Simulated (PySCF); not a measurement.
Order these species by their calculated properties.

All species are isolated and taken at one optimised geometry, non-relativistic unless stated. Electronic properties by PySCF.

Dipoles, sizes and rotational constants follow the conformer. The torsions of the flexible species, by atom-mapped SMILES:
- `[CH3:1][C:2](=[O:3])[C@H:4]1[CH:5]=[C:6]1[SiH2:7][CH2:8][Cl:9]`: C1–C2–C4–C5 145°, C5–C6–Si7–C8 110°, C6–Si7–C8–Cl9 -177°
- `[CH2:1]=[CH:2][CH2:3][SiH2:4][CH2:5][C:6](=[CH2:7])[F:8]`: C1–C2–C3–Si4 -104°, C2–C3–Si4–C5 61°, C3–Si4–C5–C6 -176°, Si4–C5–C6–C7 110°
- `[CH3:1][NH:2][CH2:3][C@@H:4]([SiH3:5])[Si@H:6]([F:7])[CH:8]([F:9])[F:10]`: C1–N2–C3–C4 151°, N2–C3–C4–Si5 -147°, C3–C4–Si6–F7 -165°, C4–Si6–C8–F9 -5°
- `[SiH3:1][O:2][C:3]1=[CH:4][CH2:5][CH2:6]/[C:7]1=[CH:8]\[Cl:9]`: Si1–O2–C3–C4 0°
- `[CH3:1][SiH2:2][C@:3]12[CH2:4][C@H:5]([CH2:6]1)[C@@H:7]2[F:8]`: C1–Si2–C3–C4 180°
- `[CH3:1][C:2](=[O:3])[N:4]([SiH2:5][C:6]#[N:7])[CH:8]([CH3:9])[CH3:10]`: C1–C2–N4–Si5 180°, C2–N4–Si5–C6 69°, C2–N4–C8–C9 115°
- `[CH3:1][O:2][C@@H:3]1[CH2:4][C@H:5]1[C:6]([NH2:7])=[O+:8]`: C1–O2–C3–C4 -153°, C4–C5–C6–N7 -140°, H–N7–C6–C5 2°, H–N7–C6–C5 174°
- `[CH3:1][CH2:2][CH2:3][N:4]([SiH2:5][C:6]#[N:7])[C:8]([CH3:9])=[O:10]`: C1–C2–C3–N4 180°, C2–C3–N4–Si5 -85°, C3–N4–Si5–C6 106°, C3–N4–C8–C9 5°

The conformers of `CCC1=CC[SiH2][C@@H]1F` and `C[SiH2]C1=CCC[C@H]1F` aren't listed.

**Question.** Rank by HOMO–LUMO gap, lowest first (PBE0/pcSseg-1 at GFN2-xTB geometries).
A. `CC(=O)[C@H]1C=C1[SiH2]CCl`
B. `[SiH3]OC1=CCC/C1=C\Cl`
C. `F[C@@H]1[C@]2(C[C@@H]1C2)[SiH2]C`
D. `C=CC[SiH2]CC(=C)F`
E. `CCC1=CC[SiH2][C@@H]1F`
F. `CNC[C@@H]([SiH3])[Si@H](F)C(F)F`
G. `CC(=O)N([SiH2]C#N)C(C)C`

**Answer.** B (5.54 eV), A (6.21 eV), D (7.15 eV), E (7.38 eV), G (7.62 eV), F (8.40 eV), C (8.83 eV).

**Question.** By how much do the two ends of that ranking differ?

**Answer.** By 3.29 eV, between `C[SiH2][C@]12C[C@H](C1)[C@@H]2F` and `[SiH3]OC1=CCC/C1=C\Cl`.

**Question.** Rank by smallest rotational constant, lowest first (GFN2-xTB).
A. `C=CC[SiH2]CC(=C)F`
B. `[SiH3]OC1=CCC/C1=C\Cl`
C. `CCCN([SiH2]C#N)C(C)=O`
D. `CO[C@@H]1C[C@H]1C(N)=[O+]` [radical]

**Answer.** B (0.491 GHz), C (0.640 GHz), A (0.702 GHz), D (1.070 GHz).

**Question.** By how much do the two ends of that ranking differ?

**Answer.** By 0.579 GHz, between `CO[C@@H]1C[C@H]1C(N)=[O+]` [charge +1 and doublet state] and `[SiH3]OC1=CCC/C1=C\Cl`.

**Question.** Rank by dipole moment, highest first (PBE0/pcSseg-1 at GFN2-xTB geometries).
A. `C=CC[SiH2]CC(=C)F`
B. `CCCN([SiH2]C#N)C(C)=O`
C. `CC1=NN([SiH3])C(C)=C1F`
D. `CC(=O)N([SiH2]C#N)C(C)C`

**Answer.** D (6.70 D), B (6.37 D), C (2.16 D), A (1.72 D).

**Question.** Rank by HOMO energy, highest first (PBE0/pcSseg-1 at GFN2-xTB geometries).
A. `N(C)C[C@H]([Si@H](F)C(F)F)[SiH3]`
B. `C[SiH2]C1=CCC[C@H]1F`
C. `CC(N(C(C)=O)[SiH2]C#N)C`
D. `C1(=C/Cl)/CCC=C1O[SiH3]`
E. `Fc1c(C)nn([SiH3])c1C`
F. `CCC1=CC[SiH2][C@@H]1F`

**Answer.** D (-6.17 eV), E (-6.74 eV), F (-7.20 eV), B (-7.47 eV), A (-7.84 eV), C (-7.96 eV).

Time and hardware: 11 timed runs behind this (inputs of 17 to 22 atoms) took 39 s to 1.8 min of wall time each (median 68 s), on one thread of various Arm Neoverse and Intel Xeon processors. The hosts were shared, so the times are rough.
